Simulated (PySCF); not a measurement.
Harmonic spectrum computed at PBE in the def2-TZVP basis family (core potentials from Rb on, PySCF, no spin–orbit coupling):

| ω (cm⁻¹) | IR (km/mol, summed over degenerate members) | degeneracy |
| --- | --- | --- |
| 530 | 82.4 | 1 |
| 1358 | 7.1 | 2 |
| 3054 | 0.0 | 1 |
| 3233 | 7.8 | 2 |

Problem. Which molecule gave it? In each, all ligands are bound to the one heavy central atom.
A. BH₃ (singlet)
B. InH₃ (singlet)
C. CH₃ (doublet)
D. CmH₃ (octet)

Solution. C. It has D3h symmetry with C–H 1.087 Å (×3).

Time and hardware: 4 timed runs behind this took 5.3 to 26 s of wall time each, on 2 to 4 threads of Arm Neoverse V1 or Intel Xeon Platinum 8488C (Sapphire Rapids), where recorded. Some shared hosts.
